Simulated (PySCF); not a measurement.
BrPb (SMILES [Br][Pb+]), charge +1, singlet, geometry from GFN2-xTB (such geometries of metal compounds can be far from the true shape) (core potentials on Pb).

Here is a job for PySCF.
```python
from pyscf import gto, scf

mol = gto.M(
    atom='''
Pb   -0.00000000   -0.00000000   -0.73931040
Br    0.00000000    0.00000000    1.73209864
''',
    basis='def2-sv(p)',
    ecp={'Pb': 'def2-sv(p)'},
    charge=1,
    verbose=4,
)

mf = scf.RHF(mol)
mf.kernel()
```

Q: What does this run give for the HOMO energy, HOMO-LUMO gap, nuclear repulsion energy, total energy?

A: 
The HOMO energy is -16.57 eV, the HOMO-LUMO gap comes out as 10.67 eV and the nuclear repulsion energy is 164.8721 Eh. The total energy comes out as -2763.750947 Ha.
